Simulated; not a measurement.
Consider the silylene formation by 1,1-elimination: `NC[SiH2]N` → `NCN` + `[SiH2]`.

Isolated molecules relaxed with PBE0-D4/def2-TZVP; ΔE leaves out vibrations. CCSD(T)/CBS adds triple-zeta CCSD(T) − MP2 to the extrapolated MP2 energy (def2 sets, frozen cores). This one scheme is used for every species. Functionals use def2-TZVPP. B3LYP here is the variant with VWN-RPA as its local correlation; programs differ in this. Each species was taken in one conformer, which may not be the lowest.

```csv
level,ΔE (kJ/mol)
ωB97X-V,335.0
PBE,314.5
PBE0,326.6
B3LYP,307.5
HF/def2-QZVPP,307.2
SCS-MP2/def2-QZVPP,335.9
MP2/CBS(def2),354.3
CCSD/CBS(def2),325.0
```

Question: What does CCSD(T)/CBS give? (Estimate.)

Answer: Computed: +328.8 kJ/mol. The listed levels differ from it by 6.2, -14.3, -2.2, -21.3, -21.6, 7.1, 25.5, -3.8 kJ/mol.

Largest T1 diagnostic among the species: 0.014.

In def2-TZVPP, CCSD(T) changes the Hartree–Fock value by +13.1 kJ/mol (the triples alone add +3.8 kJ/mol) and MP2 changes it by +38.5 kJ/mol. From PBE to PBE0 (25 % exact exchange), in def2-TZVPP and without D4, ΔE moves by +12.2 kJ/mol.

CCSD(T)/CBS has its own doubt, a few kJ/mol and more with outer-core shells, so smaller differences from it don't rank the levels.

Wall times of runs on species here (3 to 12 atoms): PBE0-D4/def2-TZVPP single point (3 runs), 0.25 to 1.9 s each; CCSD(T)/def2-TZVPP single point (3 runs), 0.35 to 80 s each. They ran on 2 to 4 threads of Arm Neoverse V1 or Arm Neoverse V2 (where recorded). Some hosts were shared, so the times are rough. The program was a development build.
